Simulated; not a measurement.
Reactions of CH6BFOSi (`B[Si](C)(O)F`).

Computed with an electronic-structure code on PBE0-D4/def2-TZVP structures; ΔE is electronic, products minus reactants. CBS: MP2 limit from def2 TZ/QZ plus the TZ coupled-cluster correction, frozen cores. This one scheme is used for every species. For Ga outer-core shells are correlated without core-valence functions, which leaves a few kJ/mol of doubt a bond. Scalar relativity is left out up to krypton. Each species was taken in one conformer, which may not be the lowest.

(1) Order these by ΔE at CCSD(T)/CBS, lowest first. (An estimate is asked.)
A. `B[Si](C)(O)F` + `BN` → `BN[Si](C)(O)F` + BH₃
B. `B[Si](C)(O)F` + SiH₄ → `B[Si](O)(F)[SiH3]` + CH₄
C. `B[Si](C)(O)F` + H₂ → `C[SiH](O)F` + BH₃
D. `B[Si](C)(O)F` + CH₄ → `B[Si](C)(C)F` + H₂O
E. `B[Si](C)(O)F` + HCl → `B[Si](C)(F)Cl` + H₂O
F. `B[Si](C)(O)F` + `[OH][GaH][F]` → `[BH2][Ga]([OH])[F]` + `C[SiH](O)F`
G. `B[Si](C)(O)F` + `[NH2][AlH][OH]` → `B[O][AlH][NH2]` + `C[SiH](O)F`
H. `B[Si](C)(O)F` + HCl → `C[Si](O)(F)Cl` + BH₃

Largest T1 diagnostic: 0.015, for `[OH][GaH][F]`.

## Answers

(1) G (-175.4 kJ/mol), H (-142.8 kJ/mol), A (-94.2 kJ/mol), C (-46.8 kJ/mol), F (-35.4 kJ/mol), E (-6.0 kJ/mol), B (+12.9 kJ/mol), D (+108.6 kJ/mol).

Wall times of runs on species here: PBE0-D4/def2-TZVP vibrational analysis (14 runs), 0.15 s to 2.2 min each. They ran on 2 to 4 threads of Arm Neoverse V1 (where recorded). Some shared hosts; development build.
